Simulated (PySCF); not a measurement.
**Electron correlation in Am³⁺ (americium, charge +3)**

[Rn] 5f6, high-spin 7F determinant. All numbers are calculated (PySCF 2.14, scalar relativity by spin-free X2C-1e, in cc-pVDZ-X2C (9s8p6d4f1g, 100 functions)). Frozen: [Xe] 4f14 5d10; 14 electrons correlated.

```json
{"level": "CCSD", "correlation energy (mhartree)": "-361.83"}
{"level": "(T)", "correlation energy (mhartree)": "-8.55"}
{"level": "CCSD(T)", "correlation energy (mhartree)": "-370.38"}
```

Diagnostics: T1 = 0.0056, D1 = 0.0112, largest double amplitude 0.024.

Spin-orbit coupling, absent here, splits the open shell strongly.

Cost of the coupled-cluster step: roughly 15 core-seconds, for 14 correlated electrons.
